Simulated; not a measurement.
Reactions of CH4ClFO2Si (`CO[Si](O)(F)Cl`).

Calculated with an electronic-structure code (gas phase, PBE0-D4/def2-TZVP geometries, no zero-point term in ΔE). CCSD(T)/CBS adds triple-zeta CCSD(T) − MP2 to the extrapolated MP2 energy (def2 sets, frozen cores). This one scheme is used for every species, atoms too. No spin–orbit coupling; open shells (•) take unrestricted orbitals. Spin–orbit coupling would lower the free atoms: a little for F. def2 core potentials past Kr. Bonds to Se, Te are less sure, by a few kJ/mol each and by 10 to 20 or more in all where they break to atoms, as the def2 sets lack core-valence functions. Scalar relativity is left out up to krypton. One conformer a species, not always the lowest.

**Question.** Order these by ΔE at CCSD(T)/CBS, lowest first. (An estimate is asked.)
A. `CO[Si](O)(F)Cl` + H₂Se → `CO[Si](F)(Cl)[SeH]` + H₂O
B. `CO[Si](O)(F)Cl` + NH₃ → `CO[Si](N)(O)F` + HCl
C. `CO[Si](O)(F)Cl` → `[CH2]` (triplet) + `O[Si](O)(F)Cl`
D. `CO[Si](O)(F)Cl` + H₂ → `CO[SiH](O)F` + HCl
E. `CO[Si](O)(F)Cl` + H₂Te → `O[Si](F)(Cl)[TeH]` + CH₃OH
F. `CO[Si](O)(F)Cl` + CH₄ → `CO[Si](C)(O)F` + HCl
G. `CO[Si](O)(F)Cl` → F• + `CO[Si](O)Cl`•
H. `CO[Si](O)(F)Cl` + H₂O → `O[Si](O)(F)Cl` + CH₃OH

**Answer.** H (+4.8 kJ/mol), B (+28.9 kJ/mol), A (+50.6 kJ/mol), E (+62.9 kJ/mol), D (+81.0 kJ/mol), F (+95.0 kJ/mol), C (+379.5 kJ/mol), G (+690.0 kJ/mol).

Largest T1 diagnostic: 0.013, for `CO[Si](O)Cl`•.

Wall times of runs on species here (2 to 13 atoms): PBE0-D4/def2-TZVP vibrational analysis (13 runs), 0.15 s to 3.7 min each on 2 to 4 threads; PBE0-D4/def2-TZVP relaxation (17 runs), 0.15 s to 2.3 min each on 2 to 4 threads, plus one NVIDIA H100 GPU for 4 of the runs. They ran on various AMD EPYC, Arm Neoverse and Intel Xeon processors (where recorded). Some hosts and some GPUs were shared, and the program was a development build.
